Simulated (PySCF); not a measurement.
These are TPSSh-D3(BJ)/def2-TZVP // BP86-D3(BJ)/def2-SVP run with PySCF 2.14.0 values and carry that method's errors. All species are isolated molecules in the gas phase. One relaxed conformer stands for a flexible species; it need not be the lowest. 

Reference species: [W(OH)6] (neutral, multiplicity 1).

```yaml
HOMO: -7.89 eV
LUMO: -3.18 eV
HOMO–LUMO gap: 4.71 eV
```

After one change: the HOMO increases by 1.06 eV; the LUMO goes up by 0.61 eV; the HOMO–LUMO gap decreases by 0.45 eV.

### Question
Name the change that produced these shifts. The new species is one of these.
A. [W(OH)5(CH3)]
B. [W(OH)4(CH3)2]
C. [W(OH)3(CH3)3]
D. [W(CH3)6]

### Answer
B, [W(OH)4(CH3)2]
